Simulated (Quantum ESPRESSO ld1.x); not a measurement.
These are the eigenvalues of the occupied orbitals of an atom or ion with whole-number occupations (Ry). Calculated with ld1.x of Quantum ESPRESSO 7.5: Dirac Kohn-Sham, relativistic LDA (MacDonald-Vosko exchange, VWN5 correlation), spin-unpolarised, spherical densities, point nucleus.

orbital   eigenvalue
1s1/2    -10919.1765
2s1/2     -2326.5809
2p1/2     -2257.4942
2p3/2     -1811.5544
3s1/2      -789.1135
3p1/2      -759.0156
3p3/2      -650.6641
3d3/2      -607.0463
3d5/2      -586.0845
4s1/2      -368.2517
4p1/2      -354.7595
4p3/2      -318.4089
4d3/2      -298.9304

Which element is it, and in what charge state? The configuration may be excited. Open shells, if any, fill j = l - 1/2 first.

Answer. Z = 101, mendelevium, charge +61: Md61+ in [Kr] 4d4. The list shows which subshells hold electrons but not how many an open one holds; the 1s level, -5459.6 hartree, gives Z - s = 104.5 by -(Z - s)^2/2, which with screening and relativity narrows Z to a few neighbours, and the depths of the outer levels then fix element, charge and occupations together.

Time and hardware: the calculation behind this needed 0.77 s on one thread of Intel Xeon at 2.6 GHz. The host was shared with other jobs.
